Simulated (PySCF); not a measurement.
Molecule: SMILES CC(C)(C)[N+](=O)[O-], C₄H₉NO₂.

Atoms are numbered as in `[CH3:1][C:2]([CH3:3])([CH3:4])[N+:5](=[O:6])[O-:7]` (H(Xn): hydrogen on atom n).

Geometry PBE0-D3(BJ)/def2-SVP throughout; GIAO in PySCF 2.14.0 with density-fitted response routines, gas phase, one conformer, non-relativistic; equivalent atoms averaged; basis pcSseg-1.

For orientation, wB97X-D gives these shifts δ (against TMS, NH3, H2O at the same level): C2 83.2, C1/C3/C4 29.4, N5 438.2, O6/O7 652.9, H(C1)/H(C3)/H(C4) 1.48 ppm.

A run gave: C2 82.9, C1/C3/C4 29.9, N5 402.6, O6/O7 623.4, H(C1)/H(C3)/H(C4) 1.52 ppm (shifts δ (against TMS, NH3, H2O at the same level)).

Problem. Which functional was used in that run?
A. BP86
B. B97-D
C. LC-wPBE
D. mPW1PW91
E. OPBE

Solution. B. O6/O7 tells them apart best: B97-D gives 623.4, mPW1PW91 gives 653.8, OPBE gives 611.8, LC-wPBE gives 647.3, BP86 gives 632.1 ppm.

Cost: 6 timed runs behind this (inputs of 16 atoms) took 12 to 23 s of wall time each (median 19 s), on one thread of Intel Xeon 6975P-C. The hosts were shared with other jobs, which can slow a run.
